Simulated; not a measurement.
Species: neutral fermium. Configuration: [Hg] 5f12 6p4 7s2 6d2 (not the ground configuration). Calculated with a radial shooting solver on a logarithmic mesh with Libxc functionals: non-relativistic Kohn-Sham, LDA (Slater exchange, Perdew-Wang correlation), spin-polarised, spherical densities, point nucleus; open shells are filled with parallel spins first (spin-orbit coupling, left out, can overturn this in heavy ions); relativity is left out, which matters for an element this heavy.

Unscreened Slater integrals over Kohn-Sham orbitals (hartree). They are taken over the spin-up orbitals. Empty in this configuration: 7p.

F0(7s,7s): 0.21855
F0(7s,6d): 0.25554
G2(7s,6d): 0.067891
F0(7s,5f): 0.28329
G3(7s,5f): 0.0098418
F0(7s,6p): 0.27255
G1(7s,6p): 0.017896
F0(7s,7p): 0.18740
G1(7s,7p): 0.11643
F0(6d,6d): 0.35278
F2(6d,6d): 0.18262
F4(6d,6d): 0.11988
F0(6d,5f): 0.45015
F2(6d,5f): 0.12599
F4(6d,5f): 0.062324
G1(6d,5f): 0.056269
G3(6d,5f): 0.044796
G5(6d,5f): 0.034440
F0(6d,6p): 0.41524
F2(6d,6p): 0.19836
G1(6d,6p): 0.22741
G3(6d,6p): 0.14094
F0(6d,7p): 0.20632
F2(6d,7p): 0.068820
G1(6d,7p): 0.038675
G3(6d,7p): 0.028870
F0(5f,5f): 0.89875
F2(5f,5f): 0.44764
F4(5f,5f): 0.29316
F6(5f,5f): 0.21564
F0(5f,6p): 0.62839
F2(5f,6p): 0.24775
G2(5f,6p): 0.13238
G4(5f,6p): 0.10160
F0(5f,7p): 0.22078
F2(5f,7p): 0.024990
G2(5f,7p): 0.0059752
G4(5f,7p): 0.0052967
F0(6p,6p): 0.53422
F2(6p,6p): 0.29250
F0(6p,7p): 0.21492
F2(6p,7p): 0.043782
G0(6p,7p): 0.0071222
G2(6p,7p): 0.0097879
F0(7p,7p): 0.16783
F2(7p,7p): 0.090137

Derived for the open shells (J is the average intra-shell exchange parameter used in DFT+U). 5f: F4/F2 = 0.655, F6/F2 = 0.482, J = (286 F2 + 195 F4 + 250 F6)/6435 = 0.03716 hartree. 6p: J = F2/5 = 0.05850 hartree. 6d: Racah B = F2/49 - 5 F4/441 = 0.002368 hartree, C = 35 F4/441 = 0.009514 hartree, C/B = 4.02, F4/F2 = 0.656, J = (F2 + F4)/14 = 0.02161 hartree.

The calculation behind this needed 0.31 s on one thread (processor not recorded).
